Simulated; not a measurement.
Question: The mean radii <r> (bohr) of the occupied orbitals of an atom or ion are listed with their occupations. Calculated with a radial shooting solver on a logarithmic mesh with Libxc functionals: Dirac Kohn-Sham, exchange-only PBE, spin-unpolarised, spherical densities, finite nucleus; Fermi nuclear charge, rms radius of each element as measured or else 0.836 A^(1/3) + 0.57 fm.

| orbital | occ. | <r> |
|---|---|---|
| 1s1/2 | 2 | 0.01162 |
| 2s1/2 | 2 | 0.04784 |
| 2p1/2 | 2 | 0.03804 |
| 2p3/2 | 4 | 0.04972 |
| 3s1/2 | 2 | 0.1252 |
| 3p1/2 | 2 | 0.1167 |
| 3p3/2 | 4 | 0.1375 |
| 3d3/2 | 4 | 0.1177 |
| 3d5/2 | 6 | 0.1237 |
| 4s1/2 | 2 | 0.2680 |
| 4p1/2 | 2 | 0.2643 |
| 4p3/2 | 4 | 0.3023 |
| 4d3/2 | 4 | 0.2942 |
| 4d5/2 | 6 | 0.3047 |
| 4f5/2 | 6 | 0.2837 |
| 4f7/2 | 8 | 0.2886 |
| 5s1/2 | 2 | 0.5127 |
| 5p1/2 | 2 | 0.5199 |
| 5p3/2 | 3 | 0.5767 |

Name the element and its charge. Open shells, if any, fill j = l - 1/2 first.

Answer: Z = 102, nobelium, charge +35: No35+ in [Kr] 4d10 4f14 5s2 5p5. The 1s radius gives Z: for a bare nucleus <r> = (2 gamma + 1)/(2Z) with gamma = sqrt(1 - (Z/c)^2), 0.01145 bohr for Z = 102, and screening makes it slightly larger (0.01162 here). The occupations add up to 67, and the charge is Z minus that.

Cost: the run behind this took 0.13 s on one thread (processor not recorded).
